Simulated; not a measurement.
C10. Charge 0, multiplicity 1. Geometry relaxed at PBE-D4/def2-SVP.

```xyz
10

C     2.0680   -0.3918   -0.5639
C    -1.8062   -0.9037    0.8270
C     1.4222   -1.4180   -0.0801
C    -0.3932    1.9338   -0.3912
C    -1.9096    0.3613    0.5208
C     0.4266   -2.0965    0.4233
C    -0.7868   -1.7113    0.7123
C     0.8530    1.8555   -0.7730
C    -1.5407    1.5361    0.0874
C     1.6668    0.8346   -0.7626
```

The restricted singlet is unstable towards broken spin symmetry in Hartree–Fock (as tested in another run); at PBE-D4/def2-SVP this wasn't settled. The structure comes from a short search, and lower isomers may exist.

Estimate the harmonic wavenumbers at RKS PBE-D4/def2-SVP (unscaled). Is this a minimum?

176, 176, 226, 227, 339, 430, 430, 444, 444, 452, 494, 495, 497, 497, 815, 1051, 1053, 1490, 1491, 1610, 1917, 1917, 2043, 2044 cm⁻¹. Yes, no mode is imaginary beyond noise. Zero-point energy 124.2 kJ/mol. It took 67 s on 4 threads of Arm Neoverse V2 on a shared host.
